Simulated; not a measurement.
Fm39+, configuration [Kr] 4d10 4f14 5s1. All-electron calculation, scalar-relativistic Kohn-Sham, PBEsol, spin-polarised, spherical densities, finite nucleus; open shells are filled with parallel spins first (spin-orbit coupling, left out, can overturn this in heavy ions); Fermi nuclear charge, rms radius 5.89 fm (estimated from 0.836 A^(1/3) + 0.57 fm). Program: a radial shooting solver on a logarithmic mesh with Libxc functionals.

Normalised radial functions P(r) = r R(r), r in bohr:

```
   r/bohr * 5s down (the largest magnitude, 1.65, reaches the edge; | marks zero)
 0.002048                             |    *
 0.002645                             |     *
 0.003417                             |     *
 0.004413                             |     *
 0.005701                             |     *
 0.007364                             |    *
 0.009513                             |  *
  0.01229                             |*
  0.01587                           * |
   0.0205                       *     |
  0.02649                     *       |
  0.03421                    *        |
   0.0442                       *     |
  0.05709                             |*
  0.07375                             |        *
  0.09526                             |            *
   0.1231                             |      *
    0.159                       *     |
   0.2053            *                |
   0.2652                *            |
   0.3426                             |     *
   0.4426                             |                        *
   0.5717                             |                          *
   0.7385                             |              *
    0.954                             |    *
    1.232                             |*
    1.592                             *
```

5s down (empty): eigenvalue -1585.9 eV, 4 radial nodes at r = 0.0131, 0.0552, 0.143, 0.319 bohr, <r> = 0.518 bohr, 90 % of the charge inside 0.720 bohr.

Timing: the calculation behind this took 0.23 s on one thread (processor not recorded).
